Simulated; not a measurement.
Question: These are the eigenvalues of the occupied orbitals of an atom or ion with whole-number occupations (hartree). Calculated with a radial shooting solver on a logarithmic mesh with Libxc functionals: scalar-relativistic Kohn-Sham, MS2 meta-GGA, spin-polarised, spherical densities, finite nucleus; meta-GGA in the generalised Kohn-Sham scheme; Fermi nuclear charge, rms radius of each element as measured or else 0.836 A^(1/3) + 0.57 fm.

1s up: -6725.548
1s down: -6725.548
2s up: -1357.316
2s down: -1357.315
2p up: -1032.766
2p down: -1032.765
3s up: -361.8683
3s down: -361.8679
3p up: -274.9725
3p down: -274.9721
3d up: -220.0905
3d down: -220.0895
4s up: -102.1822
4s down: -102.1813
4p up: -74.03358
4p down: -74.03280
4d up: -53.09105
4d down: -53.08985
4f up: -33.38366
4f down: -33.38228
5s up: -25.75663
5s down: -25.75430
5p up: -16.49640
5p down: -16.49458
5d up: -8.95423
5d down: -8.95190
6s up: -4.32621
6s down: -4.31626
5f up: -2.04753
5f down: -2.04252
6p up: -1.94210
6p down: -1.92403
7s up: -0.30790
6d up: -0.22437
6d down: -0.19167

Which element is it, and in what charge state? The configuration may be excited. Open shells, if any, are filled with parallel spins first.

Answer: Z = 110, darmstadtium, charge 0: Ds in [Rn] 5f14 6d9 7s1. The list shows which subshells hold electrons but not how many an open one holds; the 1s level, -6725.5 hartree, gives Z - s = 116.0 by -(Z - s)^2/2, which with screening and relativity narrows Z to a few neighbours, and the depths of the outer levels then fix element, charge and occupations together.

The run behind this took 0.35 s of wall time on one thread (processor not recorded).
